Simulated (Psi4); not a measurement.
Psi4 was given this input:
```
memory 2 GB

molecule {
0 1
  C     1.06928149   -0.35955971    0.02087445
  N    -0.05456767    0.36781163    0.45848150
  C    -1.15607006    0.24273579   -0.36293770
  H     1.58101274    0.06926463   -0.88808148
  H     1.83344785   -0.37771953    0.81756318
  H     0.86242092   -1.43185037   -0.25794743
  H    -1.28456639   -0.70105407   -0.94261144
  H    -2.08960997    0.56762135    0.11408616
}

set basis sto-3g

energy('scf')
print_variables()
```

Problem. Estimate the number of basis functions that Psi4 with HF/STO-3G returns for this input.

Solution. 20

Problem. What is the computed dipole moment (HF/STO-3G)?

Solution. 1.63 D

Problem. What is the computed total energy (HF/STO-3G)?

Solution. -131.361984 Ha

Problem. Give the nuclear repulsion energy at the level HF/STO-3G.

Solution. 70.7147 Eh
